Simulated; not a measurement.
`C#C[SiH2]P` + CH₃NH₂ → `CNP` + `C#C[SiH3]` at 500 K and 1 bar (cleavage of the P–Si bond).

Program: an electronic-structure code. Geometries: PBE0-D4/def2-TZVP. ΔE: electronic, gas phase. CCSD(T)/CBS is the MP2 limit (def2-TZVPP, def2-QZVPP) plus CCSD(T) − MP2 in def2-TZVPP, frozen cores. Each species was taken in one conformer, which may not be the lowest.

```tsv
species	CCSD(T)/CBS energy (Eh)	H − E (kJ/mol)	S (J/(mol·K))
`C#C[SiH2]P`	-709.06864	185.0	391.8
CH₃NH₂	-95.75281	191.8	270.3
`CNP`	-437.28343	223.2	334.9
`C#C[SiH3]`	-367.52081	145.9	311.6
```

H − E and S are ideal-gas, rigid-rotor, harmonic terms from PBE0-D4/def2-TZVP, for one conformer and one mirror image of each species. 1 Eh = 2625.50 kJ/mol, R = 8.31446 J/(mol·K).

Task: By hand: ΔE, ΔH, ΔS and ΔG.

Result: ΔE = (-437.28343) + (-367.52081) − (-709.06864) − (-95.75281) = 0.01721 Eh = 45.2 kJ/mol. Δ(H − E) = 223.2 + 145.9 − 185.0 − 191.8 = -7.7, so ΔH = 37.5 kJ/mol. ΔS = 334.9 + 311.6 − 391.8 − 270.3 = -15.6 J/(mol·K). ΔG = 37.5 − 500 × (-15.6)/1000 = 45.3 kJ/mol.

Task: By hand: the equilibrium constant, and the temperature at which ΔG would vanish if ΔH and ΔS stayed fixed.

Result: log₁₀ K = −ΔG/(RT ln 10) = -4.7. ΔH and −TΔS have one sign here, so there is no such temperature.

ΔH outweighs TΔS. A doubt of 5 kJ/mol in ΔE shifts log₁₀ K by 0.5 here. Other conformers and mirror images would add mixing entropy, several J/(mol·K) or more a flexible species. These are equilibria of isolated gas molecules and say nothing of rates. Largest T1 diagnostic: 0.014 (customary marks: 0.02 for closed shells, 0.045 for open ones).

Wall-clock times of runs on species here (7 to 9 atoms): PBE0-D4/def2-TZVPP single point (4 runs), 0.85 to 4.2 s each; MP2/def2-QZVPP single point (4 runs), 4.9 to 26 s each; PBE0-D4/def2-TZVP relaxation (4 runs), 4.4 to 33 s each; CCSD(T)/def2-TZVPP single point (4 runs), 6.5 to 85 s each; PBE0-D4/def2-TZVP vibrational analysis (4 runs), 25 s to 2.7 min each. They ran on 2 threads of Arm Neoverse V1 or Intel Xeon Platinum 8488C (where recorded). Some hosts were shared, so the times are rough. The program was a development build.
